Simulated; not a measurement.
BeMe(OMe) (C2H6BeO). Total charge 0; singlet. Geometry r2SCAN-D4/def2-TZVP.

Cartesian coordinates in Å:
```
Be -0.1133 0.3128 -0.4576
C -0.4509 1.2418 -1.8259
H -1.3849 1.8032 -1.7222
H -0.5509 0.6267 -2.7260
H 0.3364 1.9744 -2.0304
O 0.1652 -0.4520 0.6675
C 0.4413 -1.2156 1.7873
H -0.4284 -1.2593 2.4528
H 1.2802 -0.7912 2.3506
H 0.7053 -2.2409 1.5039
```

Question: Estimate the orbital energies around the gap (eV) with HF/STO-3G, HF/def2-TZVP, PBE-D4/def2-TZVP, revPBE-D4/def2-TZVP, BHLYP-D4/def2-TZVP.

Answer: 
| orbital | HF/STO-3G | HF/def2-TZVP | PBE-D4/def2-TZVP | revPBE-D4/def2-TZVP | BHLYP-D4/def2-TZVP |
| --- | --- | --- | --- | --- | --- |
| HOMO−9 | -24.18 | -25.02 | -16.72 | -16.70 | -21.20 |
| HOMO−8 | -23.10 | -24.56 | -16.18 | -16.18 | -20.67 |
| HOMO−7 | -16.03 | -17.74 | -11.92 | -11.84 | -15.17 |
| HOMO−6 | -16.03 | -16.82 | -10.83 | -10.78 | -14.15 |
| HOMO−5 | -15.82 | -16.82 | -10.83 | -10.78 | -14.15 |
| HOMO−4 | -13.00 | -14.23 | -9.04 | -9.02 | -11.96 |
| HOMO−3 | -13.00 | -14.23 | -9.04 | -9.02 | -11.96 |
| HOMO−2 | -10.03 | -12.07 | -6.94 | -6.89 | -9.72 |
| HOMO−1 | -9.93 | -12.07 | -6.73 | -6.66 | -9.72 |
| HOMO | -9.93 | -11.63 | -6.73 | -6.66 | -9.60 |
| LUMO | 9.01 | 1.56 | -0.50 | -0.51 | 0.47 |
| LUMO+1 | 9.01 | 3.73 | 0.50 | 0.57 | 1.98 |
| LUMO+2 | 10.96 | 3.73 | 0.50 | 0.57 | 1.98 |
| LUMO+3 | 17.69 | 3.95 | 0.91 | 0.92 | 2.19 |
| LUMO+4 | 18.66 | 5.53 | 1.88 | 1.94 | 3.46 |
| LUMO+5 | 18.66 | 6.23 | 2.62 | 2.65 | 4.16 |

Timing: 5 timed runs behind this (inputs of 10 atoms) took 0.25 to 2.3 s of wall time each (median 0.95 s), on 4 threads of Arm Neoverse V1. Among them: revPBE-D4/def2-TZVP single point, 0.95 s; PBE-D4/def2-TZVP single point, 1.4 s; BHLYP-D4/def2-TZVP single point, 2.3 s. The times give a sense of scale, and aren't a controlled comparison. The hosts were shared with other jobs. The program was a development build.
